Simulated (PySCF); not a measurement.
Acid–base and redox partners of c1ccncc1. Isolated molecules, 0 K electronic values unless said otherwise. One relaxed conformer stands for each flexible species; it need not be the lowest. Strings in code marks are SMILES.

All values below come from PBE0-D4/def2-TZVP run with PySCF 2.14.0. All candidates: charge +1, multiplicity 1. Excitations are Tamm–Dancoff values on a coarser integration grid. The basis has no diffuse functions, so Rydberg states are missing or too high.

The HOMO–LUMO gap is 4.03 eV, the S1 excitation (TDA) is 2.39 eV and the T1 excitation (TDA) comes out as 1.78 eV.

Identify which member has these values.
A. `C1=CC[N+]C=C1` (not the most basic site)
B. `c1cc[nH+]cc1`
C. `C1=CN=C[CH+]C1` (not the most basic site)
D. `C1=CN=CC[CH+]1` (not the most basic site)

A, `C1=CC[N+]C=C1` (not the most basic site). The others give `C1=CN=C[CH+]C1` (not the most basic site): 3.81 eV, 2.12 eV, 1.33 eV; `C1=CN=CC[CH+]1` (not the most basic site): 4.25 eV, 2.49 eV, 2.33 eV; `c1cc[nH+]cc1`: 6.45 eV, 5.83 eV, 4.09 eV
